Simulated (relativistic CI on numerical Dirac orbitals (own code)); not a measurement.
# Mt¹¹⁺: q coefficients and field-shift factors

Calculated at this level of theory: Dirac-Coulomb-Breit CI, orbitals from a KLI potential per configuration, derivatives by finite differences, unscaled Slater integrals, QED left out (own radial code, finite nucleus).

CI space (outside the closed core [Xe] 4f14 5d10): 5f¹²6s²6p⁶, 5f¹⁴6s²6p⁴, 5f¹³6s²6p⁵, 5f¹⁴6s6p⁵, 5f¹⁴6p⁶, 5f¹³6s²6p⁴6d, 5f¹³6s6p⁶, 5f¹³6s²6p⁴7s. Levels of other configurations are missing.

With x = (α/α₀)² − 1 an excitation energy changes as ω = ω₀ + qx; K = 2q/ω₀ is the relative enhancement. Terms are leading LS components, so labels can repeat. The field-shift factor is F = δν/δ⟨r²⟩ for the transition from the lowest level.

Lowest level 5f¹⁴6s²6p⁴ ³P2.

```tsv
Level	ω₀ (cm⁻¹)	q (cm⁻¹)	K	F (GHz/fm²)
5f¹⁴6s²6p⁴ ¹S0	26685	4632	0.347	-23.1
5f¹³6s²6p⁵ ³F4	124003	-190900	-3.08	153
5f¹³6s²6p⁵ ¹F3	124825	-191400	-3.07	152
5f¹³6s²6p⁵ ³G5	128217	-193300	-3.01	155
5f¹³6s²6p⁵ ¹D2	144061	-186100	-2.58	148
5f¹³6s²6p⁵ ³F3	160150	-160000	-2	175
5f¹³6s²6p⁵ ³F2	168172	-157900	-1.88	173
5f¹³6s²6p⁵ ³G4	175695	-159800	-1.82	176
5f¹³6s²6p⁵ ³D1	178236	-159100	-1.79	177
5f¹²6s²6p⁶ ³H6	265422	-389700	-2.94	311
5f¹²6s²6p⁶ ³F4	271627	-389800	-2.87	311
5f¹²6s²6p⁶ ¹D2	290289	-377900	-2.6	301
5f¹²6s²6p⁶ ³H5	302951	-357400	-2.36	333
```

At this charge transitions that keep the count of f electrons are usually good to a few per cent. Terms inside the open d or f shell come out 10 to 20 % too wide with unscaled integrals. Levels and lines within the n = 5 or 6 shells can be off by up to 10 % or somewhat more, and those that change n by about 2 %, since core polarisation is missing. Levels that differ in their count of f electrons can be misplaced by several ten thousand cm⁻¹, since the correlation energy of f electrons is missing or only estimated; rates across such gaps can be off by orders of magnitude. The computed lowest level isn't the tabulated ground level, which NIST ASD gives as 5f12 3H6; for such ions that label comes from theory and may be the wrong one.
